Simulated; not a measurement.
Input (B2PLYP/def2-TZVPD):

Input:
```yaml
crystal:
  periodic: [false, false, false]
  atoms:
    - {symbol: Sb, position_ang: [-0.33499307, -0.17820561, 0.48278344]}
    - {symbol: Cl, position_ang: [-0.34556622, 1.85082420, -0.72811364]}
    - {symbol: Cl, position_ang: [1.35054544, -1.31620737, -0.72023668]}
basis:
  gaussian:
    orbitals: def2-TZVPD
hamiltonian:
  xc: {name: B2PLYP}
total_charge: 1
magnetization: {spin_polarized: false}
correlation: {electrons: outside_noble_gas}
```

Output:

```
Functional definition: B2PLYP
integrals: 0.16 GiB planned
1048 factors; integrals over basis functions are off by at most 5.5e-4 eV
mean field: 0.65 GiB planned
mean field evaluation 1: about -31553.0897 eV, gradient 4.1e1 eV
mean field evaluation 2: about -31553.2319 eV, gradient 4.1e1 eV
mean field evaluation 4: about -31558.3049 eV, gradient 4.5e0 eV
mean field evaluation 8: about -31558.3645 eV, gradient 5.7e-1 eV
mean field evaluation 16: about -31558.3656 eV, gradient 1.8e-4 eV
mean field -31558.36560006 eV, -1159.7485447736 hartree, gradient 2.6e-6 eV, S^2 0.000000; 0 other end points of the search recorded, 0 dependent functions left out
19 core orbitals not correlated
reference -31558.36576694 eV, -1159.7485509065 hartree; 9, 9 occupied and 120, 120 virtual orbitals, 1048 factors
second order -16.04832619 eV of doubles, -0.00000000 eV of singles
Total energy: -31562.69881501 eV, -1159.9077874860 hartree
```

This state (charge 1, singlet) is run at the relaxed geometry of the species with charge 0 and multiplicity 2.
